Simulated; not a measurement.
The numbers below are computed, except where a source is named.
How relativity changes the ionisation of neutral bohrium ([Rn] 5f14 6d5 7s2) to Bh+ ([Rn] 5f14 6d4 7s2). Spin-unpolarised spherical Kohn-Sham, PBE, point nucleus unless stated (finite: rms radius 5.9733 fm), a radial shooting solver on a logarithmic mesh with Libxc functionals. A level marked "c x" has the speed of light scaled by that factor and shares open shells by 2j + 1; other Dirac levels either fill j = l - 1/2 first or share by 2j + 1.

| level | E(Bh) (hartree) | E(Bh+) (hartree) | IE (eV) | HOMO | <r> HOMO (bohr) |
|---|---|---|---|---|---|
| non-rel. | -36739.2858 | -36738.8554 | 11.710 | 7s | 3.732 |
| scalar-rel. | -41569.1574 | -41568.8433 | 8.549 | 6d | 2.215 |
| scalar-rel., finite nucleus | -41479.8059 | -41479.4904 | 8.586 | 6d | 2.213 |
| Dirac, 2j+1 shares | -41885.2921 | -41884.9759 | 8.606 | 6d5/2 | 2.314 |
| Dirac, low j first | -41885.4103 | -41885.1370 | 7.437 | 6d5/2 | 2.362 |
| Dirac, 2j+1 shares, finite nucleus | -41792.6575 | -41792.3399 | 8.643 | 6d5/2 | 2.311 |
| Dirac, c x 3 | -37142.6643 | -37142.2459 | 11.387 | 7s1/2 | 3.653 |
| Dirac, c x 5 | -36881.5727 | -36881.1466 | 11.594 | 7s1/2 | 3.704 |
| Dirac, c x 100 | -36739.6376 | -36739.2072 | 11.710 | 7s1/2 | 3.731 |

NIST Atomic Spectra Database: 7.7 eV (semi-empirical). The relativistic part of the total energy of Bh is -5053 hartree (Dirac, 2j+1 shares, finite nucleus), 14 % of the non-relativistic value. Spin polarisation and multiplet splitting of open shells are left out at every level.

Beside tabulated values, note that relativity, absent from the non-relativistic runs, is large for the heavy elements, and spin-unpolarised runs miss the spin-polarisation part of the exchange energy of open shells, and scalar-relativistic runs lack spin-orbit coupling.

Time and hardware: 18 timed runs behind this took 0.16 to 0.29 s of wall time each (median 0.24 s), on one thread (processor not recorded).
